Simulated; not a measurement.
Reactions of C8H18 (`CCC(CC)C(C)C`).

Computed with an electronic-structure code on PBE0-D4/def2-TZVP structures; ΔE is electronic, products minus reactants. CBS: MP2 limit from def2 TZ/QZ plus the TZ coupled-cluster correction, frozen cores. This one scheme is used for every species. DFT in def2-TZVPP. B3LYP here is the variant with VWN-RPA as its local correlation; programs differ in this. Elements past krypton have def2 core potentials. For Ga, In outer-core shells are correlated without core-valence functions, which leaves a few kJ/mol of doubt a bond. Scalar relativity is left out up to krypton. One conformer a species, not always the lowest.

| reaction | CCSD(T)/CBS(def2) (kJ/mol) |
| --- | --- |
| `CCC(CC)C(C)C` + CH₃SH → `CSC(C)C` + `CCCCC` | ? |
| `CCC(CC)C(C)C` + `C[CH](C)[GaH2]` → `C[CH](C)[GaH][CH](C)C` + `CCCCC` | -17 |
| `CCC(CC)C(C)C` + `[NH2][InH][OH]` → `C[NH][InH][OH]` + `CCC(CC)CC` | ? |
| `CCC(CC)C(C)C` + `O=CO[SiH2]F` → `CC(=O)O[SiH2]F` + `CCC(CC)CC` | -32 |
| `CCC(CC)C(C)C` + `NC(N)O` → `COC(N)N` + `CCC(C)C(C)C` | ? |
| `CCC(CC)C(C)C` + `CBO` → `CBOCC` + `CCCC(C)C` | 35 |
| `CCC(CC)C(C)C` + `CCC(=O)O` → `CCOC(=O)CC` + `CCCC(C)C` | 28 |
| `CCC(CC)C(C)C` + HCl → `CCCl` + `CCCC(C)C` | 14 |
| `CCC(CC)C(C)C` → `CCC(C)(CC)CC` | -5 |
| `CCC(CC)C(C)C` + `N[SiH](O)Cl` → `CC[Si](N)(O)Cl` + `CCCC(C)C` | -46 |

Fill in the missing values. (Estimate.)

Computed: `CCC(CC)C(C)C` + CH₃SH → `CSC(C)C` + `CCCCC`: -3.1 kJ/mol; `CCC(CC)C(C)C` + `[NH2][InH][OH]` → `C[NH][InH][OH]` + `CCC(CC)CC`: +46.0 kJ/mol; `CCC(CC)C(C)C` + `NC(N)O` → `COC(N)N` + `CCC(C)C(C)C`: +37.8 kJ/mol.

Largest T1 diagnostic: 0.016, for `[NH2][InH][OH]`.

Wall times of runs on species here (2 to 26 atoms): PBE0-D4/def2-TZVPP single point (24 runs), 0.2 to 12 s each on 2 to 6 threads, plus one NVIDIA H100 GPU for 8 of the runs; PBE0-D4/def2-TZVP vibrational analysis (14 runs), 1.5 s to 5 min each on 2 to 4 threads, plus one NVIDIA H100 GPU for one of the runs. They ran on various AMD EPYC, Arm Neoverse and Intel Xeon processors (where recorded). Some hosts and some GPUs were shared, and the program was a development build.
